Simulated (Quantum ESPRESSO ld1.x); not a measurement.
Input file for ld1.x (Quantum ESPRESSO 7.5):

```
 &input
    zed=102.0,
    iswitch=1,
    rel=2,
    dft='EV93',
    config='[Rn] 5f13 6f1 7s0 6d0',
    rel_dist='energy',
    verbosity='high',
    lsmall=.true.,
    prefix='ld1',
    max_out_wfc=37,
    file_charge='ld1.rho',
 /
```

Command: `OMP_NUM_THREADS=1 ld1.x < ld1.in > ld1.out`

It prints:

```
     Program LD1 v.7.5 starts

     --------------------------- All-electron run ----------------------------

     dirac relativistic calculation

     atomic number is102.00
     dft =EV93   lsd =0 sic =0 latt =0  beta=0.20 tr2=1.0E-14
     Exchange-correlation= EV93
                           (   1   4  25   0   0   0   0)
     mesh =2155 r(mesh) = 100.18587 a.u. xmin = -8.00 dx = 0.00800
     1 Ry =  13.60569312 eV, c = 137.03599908

     n l j   nl                  e(Ry)          e(Ha)          e(eV)
     Spin orbit split results
     1 0 0.5 1S 1( 2.00)  -11027.323076435   -5513.661538217-150034.3737461
     2 0 0.5 2S 1( 2.00)   -2146.586234310   -1073.293117155 -29205.7935661
     2 1 0.5 2P 1( 2.00)   -2073.972380270   -1036.986190135 -28217.8317515
     2 1 1.5 2P 1( 4.00)   -1596.524585516    -798.262292758 -21721.8235738
     3 0 0.5 3S 1( 2.00)    -560.085294543    -280.042647272  -7620.3486403
     3 1 0.5 3P 1( 2.00)    -527.604368348    -263.802184174  -7178.4231261
     3 1 1.5 3P 1( 4.00)    -414.612225529    -207.306112764  -5641.0867056
     4 0 0.5 4S 1( 2.00)    -152.075240268     -76.037620134  -2069.0890507
     4 1 0.5 4P 1( 2.00)    -137.108674848     -68.554337424  -1865.4585545
     4 1 1.5 4P 1( 4.00)    -106.160540728     -53.080270364  -1444.3877389
     3 2 1.5 3D 1( 4.00)    -366.418006720    -183.209003360  -4985.3709542
     3 2 2.5 3D 1( 6.00)    -345.114689384    -172.557344692  -4695.5245560
     5 0 0.5 5S 1( 2.00)     -36.539777459     -18.269888730   -497.1489989
     5 1 0.5 5P 1( 2.00)     -30.336197937     -15.168098969   -412.7449997
     5 1 1.5 5P 1( 4.00)     -22.219627304     -11.109813652   -302.3134304
     4 2 1.5 4D 1( 4.00)     -83.404899266     -41.702449633  -1134.7814644
     4 2 2.5 4D 1( 6.00)     -77.989524717     -38.994762359  -1061.1015401
     6 0 0.5 6S 1( 2.00)      -6.486451540      -3.243225770    -88.2526691
     5 2 1.5 5D 1( 4.00)     -13.353137722      -6.676568861   -181.6786941
     5 2 2.5 5D 1( 6.00)     -12.162304781      -6.081152391   -165.4765865
     4 3 2.5 4F 1( 6.00)     -48.009985463     -24.004992732   -653.2091291
     4 3 3.5 4F 1( 8.00)     -46.487496247     -23.243748123   -632.4946080
     6 1 0.5 6P 1( 2.00)      -4.607056085      -2.303528043    -62.6821913
     6 1 1.5 6P 1( 4.00)      -3.308701009      -1.654350504    -45.0171706
     5 3 2.5 5F 1( 6.00)      -2.368382333      -1.184191167    -32.2234832
     5 3 3.5 5F 1( 7.00)      -2.187712938      -1.093856469    -29.7653509
     6 3 2.5 6F 1( 1.00)      -0.476909034      -0.238454517     -6.4886780
     6 3 3.5 6F 1( 0.00)      -0.474509530      -0.237254765     -6.4560310
     7 0 0.5 7S 1( 0.00)      -1.536720983      -0.768360492    -20.9081541
     6 2 1.5 6D 1( 0.00)      -1.411831547      -0.705915773    -19.2089468
     6 2 2.5 6D 1( 0.00)      -1.332557700      -0.666278850    -18.1303711
     Averaged results
     1 0     1S 1( 2.00)  -11027.323076435   -5513.661538217-150034.3737461
     2 0     2S 1( 2.00)   -2146.586234310   -1073.293117155 -29205.7935661
     2 1     2P 1( 6.00)   -1755.673850434    -877.836925217 -23887.1596331
     3 0     3S 1( 2.00)    -560.085294543    -280.042647272  -7620.3486403
     3 1     3P 1( 6.00)    -452.276273135    -226.138136568  -6153.5321791
     4 0     4S 1( 2.00)    -152.075240268     -76.037620134  -2069.0890507
     4 1     4P 1( 6.00)    -116.476585435     -58.238292717  -1584.7446774
     3 2     3D 1(10.00)    -353.636016318    -176.818008159  -4811.4631153
     5 0     5S 1( 2.00)     -36.539777459     -18.269888730   -497.1489989
     5 1     5P 1( 6.00)     -24.925150848     -12.462575424   -339.1239535
     4 2     4D 1(10.00)     -80.155674537     -40.077837268  -1090.5735098
     6 0     6S 1( 2.00)      -6.486451540      -3.243225770    -88.2526691
     5 2     5D 1(10.00)     -12.638637958      -6.319318979   -171.9574295
     4 3     4F 1(14.00)     -47.139991625     -23.569995813   -641.3722599
     6 1     6P 1( 6.00)      -3.741486034      -1.870743017    -50.9055108
     5 3     5F 1(13.00)      -2.265142679      -1.132571339    -30.8188362
     6 3     6F 1( 1.00)      -0.475537889      -0.237768944     -6.4700226
     7 0     7S 1( 0.00)      -1.536720983      -0.768360492    -20.9081541
     6 2     6D 1( 0.00)      -1.364267239      -0.682133619    -18.5618014

     final scf error:  8.5E-15 reached in  59 iterations

     Etot =  -73631.289077 Ry,  -36815.644539 Ha,-1001804.723437 eV

     Ekin =   97096.614936 Ry,   48548.307468 Ha, 1321066.746097 eV
     Encl = -196401.730428 Ry,  -98200.865214 Ha,-2672181.673030 eV
     Eh   =   26850.581339 Ry,   13425.290670 Ha,  365320.769877 eV
     Exc  =   -1176.754924 Ry,    -588.377462 Ha,  -16010.566381 eV

     normalization and overlap integrals

     s(1S/1S) =  1.000000  <r> =   0.0116  <r2> =    0.0002  r(max) =   0.0066
     LC norm =  0.83594747 + SC norm =  0.16405253 =  1.00000000
     s(1S/2S) = -0.000000
     s(1S/3S) = -0.000000
     s(1S/4S) = -0.000000
     s(1S/5S) = -0.000000
     s(1S/6S) = -0.000000
     s(1S/7S) = -0.000000
     s(2S/2S) =  1.000000  <r> =   0.0477  <r2> =    0.0028  r(max) =   0.0407
     LC norm =  0.96050609 + SC norm =  0.03949391 =  1.00000000
     s(2S/3S) = -0.000000
     s(2S/4S) = -0.000000
     s(2S/5S) =  0.000000
     s(2S/6S) = -0.000000
     s(2S/7S) = -0.000000
     s(2P/2P) =  1.000000  <r> =   0.0380  <r2> =    0.0019  r(max) =   0.0291
     LC norm =  0.96041674 + SC norm =  0.03958326 =  1.00000000
     s(2P/3P) =  0.000000
     s(2P/4P) =  0.000000
     s(2P/5P) =  0.000000
     s(2P/6P) =  0.000000
     s(2P/2P) =  1.000000  <r> =   0.0497  <r2> =    0.0030  r(max) =   0.0388
     LC norm =  0.96819999 + SC norm =  0.03180001 =  1.00000000
     s(2P/3P) =  0.000000
     s(2P/4P) =  0.000000
     s(2P/5P) =  0.000000
     s(2P/6P) =  0.000000
     s(3S/3S) =  1.000000  <r> =   0.1251  <r2> =    0.0181  r(max) =   0.1161
     LC norm =  0.98626652 + SC norm =  0.01373348 =  1.00000000
     s(3S/4S) =  0.000000
     s(3S/5S) =  0.000000
     s(3S/6S) =  0.000000
     s(3S/7S) =  0.000000
     s(3P/3P) =  1.000000  <r> =   0.1168  <r2> =    0.0161  r(max) =   0.1072
     LC norm =  0.98632539 + SC norm =  0.01367462 =  1.00000000
     s(3P/4P) =  0.000000
     s(3P/5P) =  0.000000
     s(3P/6P) =  0.000000
     s(3P/3P) =  1.000000  <r> =   0.1378  <r2> =    0.0221  r(max) =   0.1278
     LC norm =  0.98863002 + SC norm =  0.01136998 =  1.00000000
     s(3P/4P) =  0.000000
     s(3P/5P) =  0.000000
     s(3P/6P) =  0.000000
     s(4S/4S) =  1.000000  <r> =   0.2695  <r2> =    0.0822  r(max) =   0.2585
     LC norm =  0.99481895 + SC norm =  0.00518105 =  1.00000000
     s(4S/5S) =  0.000000
     s(4S/6S) =  0.000000
     s(4S/7S) =  0.000000
     s(4P/4P) =  1.000000  <r> =   0.2665  <r2> =    0.0810  r(max) =   0.2544
     LC norm =  0.99493334 + SC norm =  0.00506666 =  1.00000000
     s(4P/5P) =  0.000000
     s(4P/6P) =  0.000000
     s(4P/4P) =  1.000000  <r> =   0.3059  <r2> =    0.1063  r(max) =   0.2914
     LC norm =  0.99581420 + SC norm =  0.00418580 =  1.00000000
     s(4P/5P) =  0.000000
     s(4P/6P) =  0.000000
     s(3D/3D) =  1.000000  <r> =   0.1180  <r2> =    0.0164  r(max) =   0.0982
     LC norm =  0.98873208 + SC norm =  0.01126792 =  1.00000000
     s(3D/4D) =  0.000000
     s(3D/5D) =  0.000000
     s(3D/6D) =  0.000000
     s(3D/3D) =  1.000000  <r> =   0.1240  <r2> =    0.0179  r(max) =   0.1022
     LC norm =  0.98926235 + SC norm =  0.01073765 =  1.00000000
     s(3D/4D) =  0.000000
     s(3D/5D) =  0.000000
     s(3D/6D) =  0.000000
     s(5S/5S) =  1.000000  <r> =   0.5457  <r2> =    0.3331  r(max) =   0.5226
     LC norm =  0.99817903 + SC norm =  0.00182097 =  1.00000000
     s(5S/6S) =  0.000000
     s(5S/7S) =  0.000000
     s(5P/5P) =  1.000000  <r> =   0.5615  <r2> =    0.3543  r(max) =   0.5353
     LC norm =  0.99829062 + SC norm =  0.00170938 =  1.00000000
     s(5P/6P) =  0.000000
     s(5P/5P) =  1.000000  <r> =   0.6437  <r2> =    0.4653  r(max) =   0.6084
     LC norm =  0.99863058 + SC norm =  0.00136942 =  1.00000000
     s(5P/6P) =  0.000000
     s(4D/4D) =  1.000000  <r> =   0.2991  <r2> =    0.1030  r(max) =   0.2778
     LC norm =  0.99603627 + SC norm =  0.00396373 =  1.00000000
     s(4D/5D) =  0.000000
     s(4D/6D) =  0.000000
     s(4D/4D) =  1.000000  <r> =   0.3102  <r2> =    0.1106  r(max) =   0.2891
     LC norm =  0.99623461 + SC norm =  0.00376539 =  1.00000000
     s(4D/5D) = -0.000000
     s(4D/6D) = -0.000000
     s(6S/6S) =  1.000000  <r> =   1.1934  <r2> =    1.5910  r(max) =   1.0909
     LC norm =  0.99955117 + SC norm =  0.00044883 =  1.00000000
     s(6S/7S) =  0.000000
     s(5D/5D) =  1.000000  <r> =   0.7001  <r2> =    0.5566  r(max) =   0.6434
     LC norm =  0.99885569 + SC norm =  0.00114431 =  1.00000000
     s(5D/6D) =  0.000000
     s(5D/5D) =  1.000000  <r> =   0.7277  <r2> =    0.6014  r(max) =   0.6643
     LC norm =  0.99892933 + SC norm =  0.00107067 =  1.00000000
     s(5D/6D) = -0.000000
     s(4F/4F) =  1.000000  <r> =   0.2920  <r2> =    0.0990  r(max) =   0.2405
     LC norm =  0.99658051 + SC norm =  0.00341949 =  1.00000000
     s(4F/5F) =  0.000000
     s(4F/6F) =  0.000000
     s(4F/4F) =  1.000000  <r> =   0.2973  <r2> =    0.1024  r(max) =   0.2444
     LC norm =  0.99666282 + SC norm =  0.00333718 =  1.00000000
     s(4F/5F) = -0.000000
     s(4F/6F) = -0.000000
     s(6P/6P) =  1.000000  <r> =   1.3202  <r2> =    1.9595  r(max) =   1.1818
     LC norm =  0.99963704 + SC norm =  0.00036296 =  1.00000000
     s(6P/6P) =  1.000000  <r> =   1.5838  <r2> =    2.8251  r(max) =   1.3980
     LC norm =  0.99975057 + SC norm =  0.00024943 =  1.00000000
     s(5F/5F) =  1.000000  <r> =   0.9939  <r2> =    1.1949  r(max) =   0.7734
     LC norm =  0.99939141 + SC norm =  0.00060859 =  1.00000000
     s(5F/6F) = -0.000000
     s(5F/5F) =  1.000000  <r> =   1.0261  <r2> =    1.2795  r(max) =   0.7922
     LC norm =  0.99942276 + SC norm =  0.00057724 =  1.00000000
     s(5F/6F) =  0.000000
     s(6F/6F) =  1.000000  <r> =   5.6324  <r2> =   35.8379  r(max) =   4.9482
     LC norm =  0.99998426 + SC norm =  0.00001574 =  1.00000000
     s(6F/6F) =  1.000000  <r> =   5.6794  <r2> =   36.4138  r(max) =   4.9482
     LC norm =  0.99998383 + SC norm =  0.00001617 =  1.00000000
     s(7S/7S) =  1.000000  <r> =   2.9755  <r2> =    9.8308  r(max) =   2.7156
     LC norm =  0.99992986 + SC norm =  0.00007014 =  1.00000000
     s(6D/6D) =  1.000000  <r> =   2.3221  <r2> =    6.2135  r(max) =   1.8646
     LC norm =  0.99989196 + SC norm =  0.00010804 =  1.00000000
     s(6D/6D) =  1.000000  <r> =   2.4494  <r2> =    6.8997  r(max) =   1.9720
     LC norm =  0.99990437 + SC norm =  0.00009563 =  1.00000000

     LC charge = 99.01997766 + SC charge =  0.98002234 =100.00000000

     ------------------------ End of All-electron run ------------------------
```

Run on one thread of a shared host, so times are rough (Intel(R) Xeon(R) Processor @ 2.60GHz): 1.3 s of CPU time, 1.3 s wall, 59 iterations on 2155 mesh points.
